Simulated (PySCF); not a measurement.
Nuclear repulsion and electron count by hand

System: HSi, charge +1, singlet, at a GFN2-xTB geometry (a state made from the parent by changing its charge). Level: B3LYP5/aug-cc-pVDZ run with PySCF. Sums are taken with unrounded values, so a last digit can differ.

Coordinates (Å):

```
atom        x        y         z
----  -------  -------  --------
Si1   0.00000  0.00000  -0.10010
H2    0.00000  0.00000   1.40147
```

Q: Work out the nuclear repulsion energy and the numbers of alpha and beta electrons.

A: In atomic units each pair adds Z_i Z_j / r_ij, with r in bohr (1 bohr = 0.529177 Å).
| pair | r (Å) | r (bohr) | Z_i Z_j | term (Eh) |
|---|---|---|---|---|
| Si1-H2 | 1.5016 | 2.8376 | 14 | 4.9338 |
The sum is 4.9338 Eh; PySCF gives 4.9338 Eh. The atomic numbers add up to 15, so at charge +1 there are 14 electrons; multiplicity 1 means 0 unpaired, so 7 alpha and 7 beta.
